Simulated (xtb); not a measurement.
H₅GeSi, charge +1, triplet, at a GFN2-xTB geometry of the parent state (a state made from the parent by changing its charge; the spin is typed, not shown lowest); xtb with GFN2-xTB.

The xtb input:
```
$ xtb mol.xyz --gfn 2 --chrg 1 --uhf 2 --json

# file mol.xyz
7

Si    -1.70101792     0.20606523    -0.02216430
Ge     0.81377401    -0.09832460     0.01055288
H     -2.07791822    -0.81651930    -1.00525857
H     -1.79247615     1.60745529    -0.45097205
H     -2.02047103    -0.08304064     1.38091505
H      1.69192365    -1.32782332     0.38792457
H      1.97242415     0.88140175    -0.34000111
```

It wrote (shortened):

```
   ID    Z sym.   atoms
    1   14 Si     1
    2   32 Ge     2
    3    1 H      3-7

           -------------------------------------------------
          |                Calculation Setup                |
           -------------------------------------------------

           -------------------------------------------------
          |                 G F N 2 - x T B                 |
           -------------------------------------------------

          ...................................................
          :                      SETUP                      :
          :.................................................:
          :  # basis functions                  25          :
          :  # atomic orbitals                  23          :
          :  # shells                           11          :
          :  # electrons                        12          :
          :  max. iterations                   250          :
          :  Hamiltonian                  GFN2-xTB          :
          :  restarted?                      false          :
          :  GBSA solvation                  false          :
          :  PC potential                    false          :
          :  electronic temp.          300.0000000     K    :
          :  accuracy                    1.0000000          :
          :  -> integral cutoff          0.2500000E+02      :
          :  -> integral neglect         0.1000000E-07      :
          :  -> SCF convergence          0.1000000E-05 Eh   :
          :  -> wf. convergence          0.1000000E-03 e    :
          :  Broyden damping             0.4000000          :
          :  net charge                          1          :
          :  unpaired electrons                  2          :
          ...................................................

 iter      E             dE          RMSdq      gap      omega  full diag
   1     -4.8158257 -0.481583E+01  0.238E+01    3.76       0.0  T
   2     -3.4055178  0.141031E+01  0.174E+01    0.11       1.0  T
   3     -4.8330937 -0.142758E+01  0.174E+01    3.64       1.0  T
   4     -5.6345384 -0.801445E+00  0.714E+00    1.66       1.0  T
   5     -5.6415377 -0.699937E-02  0.694E+00    1.57       1.0  T
   6     -5.6619067 -0.203690E-01  0.491E+00    0.46       1.0  T
   7     -5.6619766 -0.699249E-04  0.478E+00    0.43       1.0  T
   8     -5.6689445 -0.696786E-02  0.321E+00    0.57       1.0  T
   9     -5.6688246  0.119910E-03  0.142E+00    0.56       1.0  T
  10     -5.6673935  0.143108E-02  0.102E+00    0.53       1.0  T
  11     -5.6676078 -0.214264E-03  0.881E-01    0.53       1.0  T
  12     -5.6696370 -0.202920E-02  0.757E-01    0.60       1.0  T
  13     -5.6724539 -0.281692E-02  0.153E-01    0.78       1.0  T
  14     -5.6725159 -0.619970E-04  0.600E-02    0.82       1.0  T
  15     -5.6725126  0.331171E-05  0.491E-02    0.83       1.0  T
  16     -5.6725177 -0.513603E-05  0.101E-02    0.82       3.8  T
  17     -5.6725177  0.226123E-07  0.922E-03    0.82       4.1  T
  18     -5.6725177 -0.469871E-07  0.139E-03    0.82      27.3  T
  19     -5.6725177 -0.657830E-09  0.243E-04    0.82     155.7  T
  20     -5.6725177 -0.155999E-09  0.591E-05    0.82     639.4  T

   *** convergence criteria satisfied after 20 iterations ***

 transition dipole moment (au) for excitation:           6           7
     X       Y       Z
   0.0112   0.1291   0.3963  total (au/Debye):    0.417   1.060
 dE (eV)             :    3.320
 oscillator strength :  0.19999E-01

         :::::::::::::::::::::::::::::::::::::::::::::::::::::
         ::                     SUMMARY                     ::
         :::::::::::::::::::::::::::::::::::::::::::::::::::::
         :: total energy              -5.636790530389 Eh    ::
         :: gradient norm              0.029798478439 Eh/a0 ::
         :: HOMO-LUMO gap              0.816726455261 eV    ::
         ::.................................................::
         :: SCC energy                -5.672516297122 Eh    ::
         :: -> isotropic ES            0.104765753782 Eh    ::
         :: -> anisotropic ES         -0.008587617157 Eh    ::
         :: -> anisotropic XC          0.001193324978 Eh    ::
         :: -> dispersion             -0.002287382538 Eh    ::
         :: repulsion energy           0.035725766733 Eh    ::
         :: add. restraining           0.000000000000 Eh    ::
         :: total charge               1.000000000000 e     ::
         :::::::::::::::::::::::::::::::::::::::::::::::::::::

           -------------------------------------------------
          |                Property Printout                |
           -------------------------------------------------

    * Orbital Energies and Occupations

         #    Occupation            Energy/Eh            Energy/eV
      -------------------------------------------------------------
         1        2.0000           -0.9419211             -25.6310
         2        2.0000           -0.8034830             -21.8639
         3        2.0000           -0.6428859             -17.4938
         4        2.0000           -0.6426278             -17.4868
         5        2.0000           -0.6165879             -16.7782
         6        1.0000           -0.5970912             -16.2477
         7        1.0000           -0.4750789             -12.9276 (HOMO)
         8        0.0000           -0.4450648             -12.1108 (LUMO)
         9                         -0.4111318             -11.1875
        10                         -0.4013637             -10.9217
        11                         -0.3553351              -9.6692
        12                         -0.3381431              -9.2013
        13                         -0.3032500              -8.2519
        14                         -0.2565467              -6.9810
        15                         -0.2422227              -6.5912
        16                         -0.2003804              -5.4526
        17                         -0.1313257              -3.5736
        18                          0.2546841               6.9303
       ...                                ...                  ...
        23                          1.0556518              28.7257
      -------------------------------------------------------------
                  HL-Gap            0.0300141 Eh            0.8167 eV
             Fermi-level           -0.5334557 Eh          -14.5161 eV

     #   Z          covCN         q      C6AA      α(0)
     1  14 Si       3.594     0.539    97.225    18.943
     2  32 Ge       2.684     0.088   219.878    28.924
     3   1 H        0.917     0.040     2.449     2.448
     4   1 H        0.917     0.038     2.483     2.464
     5   1 H        0.917     0.040     2.451     2.448
     6   1 H        0.920     0.126     1.563     1.955
     7   1 H        0.920     0.129     1.546     1.944

 Mol. C6AA /au·bohr⁶  :       1009.821453
 Mol. C8AA /au·bohr⁸  :      62636.995306
 Mol. α(0) /au        :         59.127378

Wiberg/Mayer (AO) data.
largest (>0.10) Wiberg bond orders for each atom

 ---------------------------------------------------------------------------
     #   Z sym  total        # sym  WBO       # sym  WBO       # sym  WBO
 ---------------------------------------------------------------------------
     1  14 Si   3.301 --     4 H    0.862     5 H    0.861     3 H    0.861
                             2 Ge   0.597
     2  32 Ge   2.238 --     6 H    0.759     7 H    0.757     1 Si   0.597
     3   1 H    0.998 --     1 Si   0.861
     4   1 H    0.998 --     1 Si   0.862
     5   1 H    0.998 --     1 Si   0.861
     6   1 H    0.964 --     2 Ge   0.759     7 H    0.138
     7   1 H    0.962 --     2 Ge   0.757     6 H    0.138
 ---------------------------------------------------------------------------

Topologies differ in total number of bonds
Writing topology from bond orders to xtbtopo.mol

molecular dipole:
                 x           y           z       tot (Debye)
 q only:       -1.150       0.136      -0.015
   full:       -1.437       0.143      -0.011       3.671
molecular quadrupole (traceless):
                xx          xy          yy          xz          yz          zz
 q only:        9.366      -1.553      -3.847       0.109      -0.563      -5.519
  q+dip:        9.461      -1.566      -3.773       0.103      -0.651      -5.688
   full:       10.066      -1.776      -4.073       0.143      -0.646      -5.994

           -------------------------------------------------
          | TOTAL ENERGY               -5.636790530389 Eh   |
          | GRADIENT NORM               0.029798478439 Eh/α |
          | HOMO-LUMO GAP               0.816726455261 eV   |
           -------------------------------------------------

normal termination of xtb
```
